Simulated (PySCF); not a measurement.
Isomers of C7H12F2O, one GFN2-xTB conformer each. Single-point energies are computed at PBE0/pcSseg-1 (PySCF, gas phase, no added dispersion term), electronic only.

Question: Rank them by PBE0/pcSseg-1 energy, lowest first (kcal/mol).
A. `[F:1][CH:2]([F:3])[O:4][CH:5]1[CH2:6][CH2:7][CH2:8][CH2:9][CH2:10]1` with F1–C2–O4–C5 -58°, C2–O4–C5–C6 100°, O4–C5–C6–C7 176°, C5–C6–C7–C8 -57°, C6–C7–C8–C9 58°, C7–C8–C9–C10 -58°
B. `[F:1][CH:2]([F:3])[C@@H:4]1[CH2:5][CH2:6][CH2:7][O:8][CH2:9][CH2:10]1` with F1–C2–C4–C5 -61°, C2–C4–C5–C6 165°, C4–C5–C6–C7 86°, C5–C6–C7–O8 -35°, C6–C7–O8–C9 -48°
C. `[CH3:1][CH2:2][O:3][C@@:4]1([F:5])[CH2:6][CH2:7][C@@H:8]([F:9])[CH2:10]1` with C1–C2–O3–C4 -179°, C2–O3–C4–F5 58°, O3–C4–C6–C7 159°, C4–C6–C7–C8 -38°, C6–C7–C8–F9 -88°, C7–C8–C10–C4 -10°
D. `[CH3:1][C:2]([CH3:3])([CH3:4])[C@H:5]([F:6])[CH2:7][C:8](=[O:9])[F:10]` with C2–C5–C7–C8 -160°, C5–C7–C8–O9 19°
E. `[CH3:1][CH2:2][C@H:3]([F:4])[C:5]([CH3:6])([CH3:7])[C:8](=[O:9])[F:10]` with C1–C2–C3–F4 -69°, C2–C3–C5–C6 177°, C3–C5–C8–O9 -12°
F. `[F:1][CH:2]([F:3])[C@@H:4]1[CH2:5][CH2:6][CH2:7][CH2:8][CH2:9][O:10]1` with F1–C2–C4–C5 50°, C2–C4–C5–C6 -168°, C4–C5–C6–C7 86°, C5–C6–C7–C8 -71°, C6–C7–C8–C9 56°
G. `[CH3:1][O:2][CH2:3][C@@H:4]([CH3:5])[C@H:6]1[C@H:7]([F:8])[C@@H:9]1[F:10]` with C1–O2–C3–C4 175°, O2–C3–C4–C5 167°, C3–C4–C6–C7 73°

Answer: E (0.0), A (0.2), D (0.3), C (10.9), F (16.3), B (17.1), G (56.6).

As drawn, the lowest has a C=O bond and a quaternary carbon, which the highest lacks; the highest has a three-membered ring, which the lowest lacks. Neighbours under 2.5 kcal/mol apart (CC[C@H](F)C(C)(C)C(=O)F and FC(F)OC1CCCCC1; FC(F)OC1CCCCC1 and CC(C)(C)[C@H](F)CC(=O)F; FC(F)[C@@H]1CCCCCO1 and FC(F)[C@@H]1CCCOCC1) can change places with a better method, another conformer or zero-point energy. GFN2-xTB itself gives, in the same order: 15.6, 0.0, 15.6, 7.2, 15.8, 16.1, 46.2. GFN2-xTB puts FC(F)OC1CCCCC1 lowest instead; measured from each level's own lowest isomer, the values differ by up to 15.6 kcal/mol (CC[C@H](F)C(C)(C)C(=O)F: 15.6 against 0.0).

Which frontier levels, dipoles and rotational constants go with these structures?

```tsv
SMILES	HOMO (eV, PBE0/pcSseg-1)	LUMO (eV)	dipole (D)	A, B, C (MHz)
CC[C@H](F)C(C)(C)C(=O)F	-8.91	-0.54	1.56	1871, 972.0, 794.4
FC(F)OC1CCCCC1	-8.36	1.33	1.75	2672, 770.5, 670.2
CC(C)(C)[C@H](F)CC(=O)F	-9.17	-0.48	3.77	2335, 709.3, 681.0
CCO[C@@]1(F)CC[C@@H](F)C1	-8.00	1.44	1.09	2417, 789.2, 708.1
FC(F)[C@@H]1CCCCCO1	-7.54	1.40	1.67	2383, 891.6, 781.2
FC(F)[C@@H]1CCCOCC1	-7.38	1.28	1.67	2528, 813.7, 655.5
COC[C@@H](C)[C@H]1[C@H](F)[C@@H]1F	-7.46	1.29	3.62	1747, 851.3, 612.3
```

As an exercise, what shares would exp(−E/RT) give at 500 K from these electronic energies alone (no entropy, no degeneracies)?

RT = 0.994 kcal/mol: CC[C@H](F)C(C)(C)C(=O)F 38.8 %, FC(F)OC1CCCCC1 32.2 %, CC(C)(C)[C@H](F)CC(=O)F 28.9 %, CCO[C@@]1(F)CC[C@@H](F)C1 under 0.1 %, FC(F)[C@@H]1CCCCCO1 under 0.1 %, FC(F)[C@@H]1CCCOCC1 under 0.1 %, COC[C@@H](C)[C@H]1[C@H](F)[C@@H]1F under 0.1 %.

Run times: 7 timed runs behind this (PBE0/pcSseg-1 NMR shielding; inputs of 22 atoms) took 47 s to 1.7 min of wall time each (median 57 s), on one thread of various Arm Neoverse and Intel Xeon processors (where recorded). Some hosts were shared with other jobs.
